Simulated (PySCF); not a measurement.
H$_{5}$AlN$_{2}$ (SMILES [NH2][AlH][NH2]), singlet, at a GFN2-xTB geometry (such geometries of metal compounds can be far from the true shape).

Here is a job for PySCF.
```python
from pyscf import gto, scf, dft, solvent

mol = gto.Mole()
mol.atom = '''
    Al   -0.240331   -0.221203   -0.295113
    H    -1.073518   -0.988079   -1.318220
    N    -0.001157    1.517206   -0.584774
    H    -0.368515    2.023853   -1.380776
    H     0.508379    2.171846   -0.003963
    N     0.404869   -1.145625    1.080510
    H     0.983426   -0.798771    1.835816
    H     0.248544   -2.134275    1.233458
'''
mol.basis = '6-31g'
mol.charge = 0
mol.spin = 0
mol.verbose = 4
mol.build()

mf = dft.RKS(mol)
mf.xc = 'm062x'
mf = mf.PCM()
mf.with_solvent.method = 'IEF-PCM'
mf.with_solvent.eps = 7.4257
mf.with_solvent.lebedev_order = 11
mf.kernel()
```

Task: What does this run give for the HOMO-LUMO gap, HOMO energy, total energy, Mulliken (on the basis functions themselves) charges in atom order, nuclear repulsion energy?

Result: 
```yaml
HOMO-LUMO gap: 9.31 eV
HOMO energy: -7.92 eV
total_energy: -354.8698 Eh
Mulliken (on the basis functions themselves) charges in atom order: Al1 1.12, H2 -0.22, N3 -1.12, H4 0.34, H5 0.33, N6 -1.12, H7 0.33, H8 0.34
nuclear_repulsion_energy: 100.7609 Eh
```
